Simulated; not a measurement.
A nudged elastic band was laid between two geometries of C$_{2}$H$_{9}$NOSi$_{2}$ (15 atoms, charge 0, multiplicity 1).

All numbers below come from an electronic-structure code, RKS B3LYP/STO-3G.

```yaml
movable_images: 5
climbing_image: yes
spring: 5.0 eV/Å²
optimiser: quadratic models (default)
start_path: through a guess of the saddle point
force_threshold: 0.05 eV/Å
iteration_limit: 60
end_points: relaxed
```

First end point:

```xyz
15
Properties=species:S:1:pos:R:3
C -1.854 0.542 1.721
N -1.193 -0.516 1.354
Si -0.953 -0.735 -0.450
O -1.574 -2.283 -0.853
Si 1.267 -0.428 -0.881
C 1.877 1.247 -0.274
H -2.290 1.323 1.055
H -2.028 0.733 2.800
H -1.790 0.186 -1.201
H -1.060 -2.928 -0.247
H 1.501 -0.521 -2.306
H 2.048 -1.471 -0.251
H 2.949 1.369 -0.477
H 1.729 1.360 0.808
H 1.351 2.072 -0.770
```

Last end point:

```xyz
15
Properties=species:S:1:pos:R:3
C -2.444 0.617 1.868
N -1.349 0.009 1.325
Si -0.987 -0.516 -0.384
O -1.707 -2.045 -0.671
Si 1.266 -0.407 -0.747
C 1.976 1.278 -0.302
H -3.117 0.758 0.948
H -0.598 -0.210 2.030
H -1.754 0.386 -1.216
H -1.174 -2.707 -0.101
H 1.546 -0.694 -2.137
H 1.929 -1.422 0.044
H 3.060 1.300 -0.476
H 1.805 1.524 0.754
H 1.527 2.077 -0.907
```

**Question.** What changes between the two ends?

**Answer.** Bonds broken: C1–H8. Bonds formed: N2–H8.

**Question.** What energy profile does the band end with?

**Answer.** The run converged. The highest image is number 3 of 0 to 6, 4.25 eV above the first end and 2.38 eV above the last; the last end lies 1.87 eV above the first. Neighbouring images differ by up to 2.6 eV, so the band resolves the path poorly. A vibrational analysis at the climbing image gives one clearly imaginary mode, 2109i cm⁻¹: a first-order saddle point. The orbitals stay closed-shell, which can raise the energy where a bond breaks towards radicals; this wasn't checked here. Limits of this set-up: minimal basis.

| image | path coordinate (Å) | energy (eV) | C1–H8 (Å) | N2–H8 (Å) |
| --- | --- | --- | --- | --- |
| 0 | 0.00 | 0.00 | 1.11 | 2.09 |
| 1 | 0.53 | 0.08 | 1.11 | 2.03 |
| 2 | 1.06 | 1.69 | 1.11 | 1.66 |
| 3 | 1.59 | 4.25 | 1.31 | 1.21 |
| 4 | 2.38 | 1.94 | 1.96 | 1.05 |
| 5 | 3.17 | 1.87 | 2.03 | 1.05 |
| 6 | 3.95 | 1.87 | 2.03 | 1.05 |

**Question.** What is the geometry of the highest image?

**Answer.** 
```xyz
15
Properties=species:S:1:pos:R:3
C -2.187 0.749 1.775
N -1.321 -0.186 1.310
Si -0.948 -0.675 -0.427
O -1.560 -2.252 -0.722
Si 1.283 -0.421 -0.842
C 1.919 1.259 -0.281
H -2.791 1.360 1.029
H -1.404 -0.013 2.504
H -1.777 0.188 -1.251
H -0.975 -2.870 -0.153
H 1.538 -0.572 -2.259
H 2.030 -1.458 -0.163
H 2.995 1.354 -0.478
H 1.763 1.409 0.795
H 1.412 2.078 -0.807
```

The run took 4 min on 1 thread of AMD EPYC 9R45 96-Core Processor (Zen 5) (shared host), peak memory 0.15 GiB.
